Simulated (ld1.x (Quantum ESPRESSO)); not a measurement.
## Scattering properties, TM potential for No (Z = 102)

| Quantity | Value |
| --- | --- |
| Element | nobelium |
| Generator | ld1.x (Quantum ESPRESSO) 7.5 |
| Type | norm-conserving Troullier–Martins (Kleinman–Bylander form) |
| Functional | PBE |
| Relativity | fully relativistic |
| Frozen core | [Xe] 4f14 5d10 |
| Valence charge | 24 |
| Reference configuration | 5f13 6s2 6p6 6d0 7s0 7p0 (charge +3) |
| Partial waves | 6s (bound): rc 1.60 bohr; 6p (bound): rc 2.35 bohr; 5f (bound): rc 1.05 bohr; 6d (bound, empty): rc 3.00 bohr |
| Local potential | the d channel |
| Core correction | Bessel-smoothed model core inside 1.10 bohr |

Open shells are filled in proportion to 2j + 1 (rel_dist='average').

The phase is arctan(r·u′/u) with u = r·R(r), unwrapped; energies in Ry, scanned from -9 to 5 Ry. A pole is an energy at which the radial function vanishes at the test radius. The pseudo phase is shifted by a multiple of π to meet the all-electron one at the reference energy, and phase errors are pseudo minus all-electron; the curves can meet again beyond the range given. Levels narrower than the energy grid can be missing from the lists of poles. n/a: not evaluated, since a narrow level or a reset projector energy made the automatic matching unsafe.

Question: For each channel, where are the poles, and over which energies does the pseudopotential scatter like the atom?

Answer:

```csv
channel,radius (bohr),reference energy (Ry),"poles, all-electron","poles, pseudo",unbroken range about the reference energy with phases within 0.05 rad,phase error 1 Ry above the reference energy (rad)
s,3.26,-6.90,-0.77,"-1.39, 1.94",n/a,n/a
p1/2,3.26,-5.02,0.15,0.04,n/a,n/a
p3/2,3.26,-3.72,"-3.66, 1.09","-3.66, 0.65",below -1.6,-0.003
d3/2,3.26,-1.79,"-1.43, 3.07","-1.34, 2.97",not even at the reference energy,+0.029
d5/2,3.26,-1.70,"-1.28, 3.31","-1.34, 2.97",not even at the reference energy,-0.023
f5/2,3.26,-2.77,1.24,1.46,n/a,n/a
f7/2,3.26,-2.59,"-2.56, 1.30","-2.56, 1.51",below -0.6,+0.002
```

Phases in the p1/2 channel:

```
E (Ry)  all-electron  pseudo
 -9.00         1.454   1.454
 -8.52         1.450   1.450
 -8.04         1.445   1.445
 -7.56         1.440   1.440
 -7.08         1.433   1.433
 -6.60         1.425   1.425
 -6.12         1.416   1.416
 -5.64         1.403   1.403
 -5.16         1.361   1.361
 -4.68        -1.744  -1.744
 -4.20        -1.771  -1.771
 -3.72        -1.800  -1.800
 -3.24        -1.840  -1.841
 -2.76        -1.907  -1.909
 -2.28        -2.046  -2.054
 -1.80        -2.492  -2.539
 -1.32        -3.893  -3.974
 -0.84        -4.459  -4.486
 -0.36        -4.625  -4.642
  0.12        -4.709  -4.724
  0.60        -4.768  -4.784
  1.08        -4.822  -4.845
  1.56        -4.888  -4.926
  2.04        -4.994  -5.081
  2.52        -5.248  -5.601
  3.00        -6.294  -7.070
  3.48        -7.353  -7.541
  3.96        -7.607  -7.682
  4.44        -7.707  -7.751
  4.92        -7.761  -7.794
```

Cost: the run behind this needed 5 s of wall time on one thread (processor not recorded).
